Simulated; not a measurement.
Reactions of `CC#CCF`.

Program: an electronic-structure code. Geometries: PBE0-D4/def2-TZVP. ΔE: electronic, gas phase. CCSD(T)/CBS is the MP2 limit (def2-TZVPP, def2-QZVPP) plus CCSD(T) − MP2 in def2-TZVPP, frozen cores. This one scheme is used for every species, atoms too. DFT in def2-TZVPP. Open shells (•) are unrestricted, without spin–orbit coupling. Spin–orbit coupling would lower the free atoms: a little for C, F. Bonds to Ge are less sure, by a few kJ/mol each and by 10 to 20 or more in all where they break to atoms, as the def2 sets lack core-valence functions. Scalar relativity is left out up to krypton. One conformer a species, not always the lowest.

```json
{"reaction": "`CC#CCF` + `OC=S` → `CC#COC=S` + fluoromethane", "PBE0-D4 (kcal/mol)": "20.5", "MP2/CBS(def2) (kcal/mol)": "22.0", "ωB97M-V (kcal/mol)": "21.2", "CCSD/CBS(def2) (kcal/mol)": "21.8", "CCSD(T)/CBS(def2) (kcal/mol)": "21.5"}
{"reaction": "`CC#CCF` + `[SH][GeH3]` → `CC#C[S][GeH3]` + fluoromethane", "PBE0-D4 (kcal/mol)": "2.0", "MP2/CBS(def2) (kcal/mol)": "0.7", "ωB97M-V (kcal/mol)": "3.4", "CCSD/CBS(def2) (kcal/mol)": "3.3", "CCSD(T)/CBS(def2) (kcal/mol)": "2.5"}
{"reaction": "`CC#CCF` → `C#CC` + `[CH]F`", "PBE0-D4 (kcal/mol)": "96.5", "MP2/CBS(def2) (kcal/mol)": "96.1", "ωB97M-V (kcal/mol)": "89.0", "CCSD/CBS(def2) (kcal/mol)": "88.6", "CCSD(T)/CBS(def2) (kcal/mol)": "89.1"}
{"reaction": "`CC#CCF` + CH₃NH₂ → `CNC#CCF` + CH₄", "PBE0-D4 (kcal/mol)": "0.9", "MP2/CBS(def2) (kcal/mol)": "3.7", "ωB97M-V (kcal/mol)": "2.3", "CCSD/CBS(def2) (kcal/mol)": "4.5", "CCSD(T)/CBS(def2) (kcal/mol)": "4.0"}
{"reaction": "`CC#CCF` → `C#CCCF`", "PBE0-D4 (kcal/mol)": "3.7", "MP2/CBS(def2) (kcal/mol)": "1.9", "ωB97M-V (kcal/mol)": "2.3", "CCSD/CBS(def2) (kcal/mol)": "1.5", "CCSD(T)/CBS(def2) (kcal/mol)": "1.5"}
{"reaction": "`CC#CCF` + difluoromethane → `FCC#CC(F)F` + CH₄", "PBE0-D4 (kcal/mol)": "2.2", "MP2/CBS(def2) (kcal/mol)": "2.3", "ωB97M-V (kcal/mol)": "1.4", "CCSD/CBS(def2) (kcal/mol)": "2.5", "CCSD(T)/CBS(def2) (kcal/mol)": "2.0"}
{"reaction": "`CC#CCF` + H₂ → `CC#CC` + H–F", "PBE0-D4 (kcal/mol)": "-27.6", "MP2/CBS(def2) (kcal/mol)": "-30.4", "ωB97M-V (kcal/mol)": "-26.5", "CCSD/CBS(def2) (kcal/mol)": "-29.6", "CCSD(T)/CBS(def2) (kcal/mol)": "-28.9"}
{"reaction": "`CC#CCF` + `N=CO` → `N=COCF` + `C#CC`", "PBE0-D4 (kcal/mol)": "13.5", "MP2/CBS(def2) (kcal/mol)": "13.3", "ωB97M-V (kcal/mol)": "12.2", "CCSD/CBS(def2) (kcal/mol)": "12.1", "CCSD(T)/CBS(def2) (kcal/mol)": "11.9"}
{"reaction": "`CC#CCF` → 4 C• + F• + 5 H•", "PBE0-D4 (kcal/mol)": "1016.8", "MP2/CBS(def2) (kcal/mol)": "1029.8", "ωB97M-V (kcal/mol)": "1009.2", "CCSD/CBS(def2) (kcal/mol)": "988.4", "CCSD(T)/CBS(def2) (kcal/mol)": "1005.0"}
{"reaction": "`CC#CCF` + CH₃SH → `CSCF` + `C#CC`", "PBE0-D4 (kcal/mol)": "2.2", "MP2/CBS(def2) (kcal/mol)": "0.7", "ωB97M-V (kcal/mol)": "1.2", "CCSD/CBS(def2) (kcal/mol)": "1.5", "CCSD(T)/CBS(def2) (kcal/mol)": "0.9"}
```

Largest T1 diagnostic: 0.018, for `[CH]F`.

Wall times of runs on species here (2 to 12 atoms): PBE0-D4/def2-TZVPP single point (21 runs), 0.05 to 3.5 s each; B97M-V/def2-TZVPP single point (18 runs), 0.15 to 13 s each; CCSD(T)/def2-TZVPP single point (21 runs), 0.1 s to 5.7 min each; PBE0-D4/def2-TZVP relaxation (21 runs), 0.15 to 35 s each; PBE0-D4/def2-TZVP vibrational analysis (18 runs), 0.15 s to 4.5 min each; MP2/def2-QZVPP single point (11 runs), 4.9 to 76 s each. They ran on 2 to 4 threads of various Arm Neoverse and Intel Xeon processors (where recorded). Some hosts were shared, and the program was a development build.
